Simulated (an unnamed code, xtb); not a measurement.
PBE against PBE0 for [WF4(OH)]+ (SMILES [OH][W+]([F])([F])([F])[F]), multiplicity 1. Each level is taken at its own relaxed geometries (xtb for GFN2-xTB; the unnamed code for the rest; where no basis is named, def2-TZVP with def2 ECPs; DFT functionals carry a dispersion term only where D3 is named).

The structure compared is the lowest at PBE0 among those that both levels reach and that pass the checks made (modes over 15 cm⁻¹, clear bonding, no singlet with degenerate open orbitals and, where defined, T1 under 0.022 for singlets or 0.03 for open shells and <S²> within 0.1 of the pure value). Its geometry at PBE0:

```xyz
7

W     -0.1622    -0.3258    -0.0035
F      1.3859    -1.1652    -0.3234
F     -0.7384    -0.1288     1.6796
F     -1.2201     0.1442    -1.3687
F     -0.9709    -1.9493    -0.0212
O      0.6369     1.2788     0.0139
H      1.0688     2.1460     0.0233
```
Charge +1, spin multiplicity 1.

| quantity | GFN2-xTB | PBE | PBE0 | PBE − PBE0 |
|---|---|---|---|---|
| lost O–H; formed F–H (bonds: 1 F–H, 4 F–W, 1 O–W) (Cs) above [OH][W+]([F])([F])([F])[F] (C3v) (kcal/mol) | - | 4.3 | 3.0 | +1.4 |
| mean F–W bond (Å) | 1.810 | 1.818 | 1.796 | +0.022 |
| mean O–H bond (Å) | 0.975 | 0.979 | 0.969 | +0.010 |
| mean O–W bond (Å) | 1.788 | 1.817 | 1.793 | +0.024 |
| highest mode (cm⁻¹) | 3396 | 3650 | 3784 | -134 |
| harmonic zero-point energy (kcal/mol) | 12.02 | 14.29 | 15.02 | -0.72 |

A dash: that level gave no like point that passes the checks.

Energy differences are electronic, without zero-point terms. The ab initio and DFT runs are restricted. Only some starts were tried; other isomers or loose complexes may lie lower. Modes are matched by rank, not by symmetry. 

PBE0 is itself an approximate functional, so these are differences between two approximations. Differences are taken before rounding.
Like structures have the same bonds, angles within 12° and torsions within 30°; open shells and d-metal species must also agree within 0.045 Å and 12 % in the top mode, and such a diatomic may not be both longer by over 0.015 Å and stiffer by over 3 % at one level, to screen out the grossest mismatches of electronic state.
Spin–orbit coupling is left out, which matters for heavy atoms.
Bonds are judged by distance (1.2 times the sum of covalent radii, 1.32 for bridging hydrogen, 1.5 where pieces are held stiffly; atoms across a flat four-ring of two O, N, S or halogen bridges, and doubly bridged s-block atoms, are not joined).
